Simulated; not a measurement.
W(NtBu)2F2 (C8H18F2N2W). Total charge 0; singlet. Geometry PBE-D4/def2-SVP.

```xyz
31

W     1.181    1.567   -0.936
N     0.657    0.071   -1.705
C     0.064   -1.223   -1.964
C    -1.336   -1.298   -1.323
C     0.984   -2.315   -1.382
C    -0.052   -1.382   -3.495
H    -1.981   -0.480   -1.699
H    -1.822   -2.266   -1.562
H    -1.268   -1.209   -0.221
H     0.572   -3.324   -1.591
H     1.995   -2.250   -1.828
H     1.083   -2.199   -0.284
H    -0.699   -0.590   -3.922
H     0.947   -1.304   -3.968
H    -0.488   -2.369   -3.751
N     0.592    1.625    0.725
C    -0.057    1.243    1.961
C     0.340   -0.201    2.329
C    -1.585    1.359    1.783
C     0.424    2.217    3.058
H     1.441   -0.290    2.419
H    -0.117   -0.498    3.295
H    -0.002   -0.912    1.551
H    -2.108    1.102    2.727
H    -1.865    2.392    1.498
H    -1.939    0.674    0.988
H     1.523    2.153    3.179
H     0.166    3.260    2.789
H    -0.053    1.975    4.030
F     0.325    2.985   -1.866
F     3.077    1.488   -0.833
```

In the def2 sets W takes a core potential; there is no spin–orbit coupling.

(1) Estimate the orbital energies around the gap (eV) with PBE-D4/def2-SVP, PBE-D4/def2-TZVP, r2SCAN-D4/def2-TZVP, PBE0-D4/def2-SVP, PBE0-D4/def2-TZVP.

Results:

(1) 
```tsv
orbital	PBE-D4/def2-SVP	PBE-D4/def2-TZVP	r2SCAN-D4/def2-TZVP	PBE0-D4/def2-SVP	PBE0-D4/def2-TZVP
HOMO−5	-8.37	-8.43	-8.75	-9.86	-9.87
HOMO−4	-8.14	-8.20	-8.51	-9.60	-9.61
HOMO−3	-7.10	-7.17	-7.45	-8.53	-8.54
HOMO−2	-6.72	-6.78	-7.07	-8.17	-8.16
HOMO−1	-6.21	-6.33	-6.58	-7.53	-7.61
HOMO	-5.80	-5.89	-6.14	-7.09	-7.13
LUMO	-1.89	-2.03	-1.93	-1.18	-1.26
LUMO+1	-1.25	-1.32	-1.23	-0.52	-0.53
LUMO+2	-1.06	-1.18	-0.95	-0.26	-0.36
LUMO+3	-0.78	-0.90	-0.76	0.05	-0.02
LUMO+4	-0.29	-0.45	-0.26	0.46	0.35
LUMO+5	0.09	-0.10	0.33	0.84	0.68
```

Wall times with 31 atoms in the input: PBE-D4/def2-SVP single point, 9.5 s; PBE0-D4/def2-SVP single point, 19 s; PBE-D4/def2-TZVP single point, 23 s; r2SCAN-D4/def2-TZVP single point, 33 s; PBE0-D4/def2-TZVP single point, 46 s. They ran on 4 threads of Arm Neoverse V1. Launch command: `dft run in.yaml --threads 4 --pin off --events-out ev --progress --plain --max-ram 6963MiB`. This isn't a like-for-like benchmark. The hosts were shared with other jobs. The program was a development build.
